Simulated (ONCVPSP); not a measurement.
# Plane-wave convergence, ONCV potential for oxygen (O)

* Element: oxygen (O)
* Generator: ONCVPSP 4.0.1
* Type: optimised norm-conserving Vanderbilt (ONCV)
* Functional: revPBE
* Relativity: scalar-relativistic
* Frozen core: [He]
* Valence charge: 6
* Reference configuration: 2s2 2p2.5 (charge +1.5)
* Partial waves: 2s: rc 0.75 bohr, ncon 4, nbas 7, qcut 8.7 1/bohr, 1 projector; 2p: rc 1.15 bohr, ncon 4, nbas 9, qcut 14.7 1/bohr, 3 projectors, debl 2.1 Ha; d scattering state at 0.42 Ha: rc 1.05 bohr, ncon 5, nbas 8, qcut 9.8 1/bohr, 1 projector
* Local potential: polynomial inside 0.60 bohr (lpopt 2, dvloc0 4 Ha)
* Core correction: Teter function, fcfact 5.5, rcfact 1.5

For each optimised wave give the share of its norm inside rc, the residual kinetic energy above qcut (Ha) and the cutoffs (Ha) for errors of 10, 1, 0.1 and 0.01 mHa per electron.

| wave | norm inside rc | residual KE | 10 mHa | 1 mHa | 0.1 mHa | 0.01 mHa |
| --- | --- | --- | --- | --- | --- | --- |
| 2s | 0.264 | 2.4e-03 | 29.4 | 45.9 | 167.4 | 209.0 |
| 2p | 0.643 | 2.2e-09 | 42.2 | 57.4 | 70.4 | 81.3 |
| p projector 2 | 0.058 | 2.3e-09 | 33.9 | 51.1 | 66.4 | 79.0 |
| p projector 3 | 0.046 | 1.2e-08 | 37.9 | 56.0 | 71.2 | 83.9 |
| d projector 1 | 0.042 | 1.7e-05 | 10.7 | 23.2 | 37.3 | 52.6 |

The occupied waves need 57 Ha and 167 Ha for 1 and 0.1 mHa.

Run time: the ONCVPSP run behind this took 4.8 s of wall time on one thread (processor not recorded).
